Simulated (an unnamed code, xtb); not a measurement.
Relative energy of two conformers of C2H6BF

Structure X: `CCBF`, a singlet. Structure Y: `CCBF`, a singlet. Both are isolated molecules in the gas phase, relaxed with PBE0-D3(BJ)/pcseg-1.

X (Å):

```csv
atom,x (Å),y (Å),z (Å)
C,1.4449,2.3342,1.4594
C,-0.0034,2.8015,1.4933
B,-0.7180,2.9377,0.1164
F,-1.9853,3.3517,0.0862
H,2.0747,3.0227,0.8822
H,1.8757,2.2619,2.4651
H,1.5364,1.3458,0.9921
H,-0.6226,2.1289,2.1119
H,-0.0944,3.7760,2.0035
H,-0.2155,2.6950,-0.9529
```

Y (Å):

```xyz
10

C     0.6942   -0.2409   -0.8671
C    -0.7109    0.1835   -0.4654
B    -0.8454    1.2425    0.6657
F     0.2407    1.7485    1.2493
H     1.2382   -0.6762   -0.0202
H     0.6793   -0.9879   -1.6698
H     1.2844    0.6129   -1.2207
H    -1.3191   -0.6839   -0.1539
H    -1.2741    0.5777   -1.3296
H    -1.9050    1.6540    1.0671
```

Question: Estimate which is lower in electronic energy at CCSD(T)/def2-TZVP, and by roughly how much.

Answer: Too close to call at this level: CCSD(T)/def2-TZVP gives E(Y) − E(X) = −0.53 kcal/mol.

The same difference at several levels:

| level | geometry | E(Y) − E(X) (kcal/mol) | departure from the last row (kcal/mol) | job, with rough time for the two |
| --- | --- | --- | --- | --- |
| PBE0-D3(BJ)/pcseg-1 | PBE0-D3(BJ)/pcseg-1 | −0.47 | +0.06 | optimisation, 20 s |
| HF/def2-TZVP | PBE0-D3(BJ)/pcseg-1 | −0.24 | +0.29 | part of the CCSD(T) run |
| MP2/def2-TZVP | PBE0-D3(BJ)/pcseg-1 | −0.56 | −0.03 | part of the CCSD(T) run |
| CCSD(T)/def2-TZVP | PBE0-D3(BJ)/pcseg-1 | −0.53 |  | single point, 54 s |

The largest departure from CCSD(T)/def2-TZVP is that of HF/def2-TZVP, 0.29 kcal/mol. Levels run at GFN2-xTB geometries aren't shown.

With harmonic frequencies from PBE0-D3(BJ)/pcseg-1 (ideal gas, rigid rotor, one conformer each, 1000 K, 1 atm): on the last row, ΔE + ΔZPE = −0.38 kcal/mol. A mode under 50 cm⁻¹ makes harmonic enthalpies and free energies unreliable, so none is given.

The correlated steps freeze 4 core orbitals. Run with the unnamed code; the last row on 2 threads of Arm Neoverse V2 on a shared host.
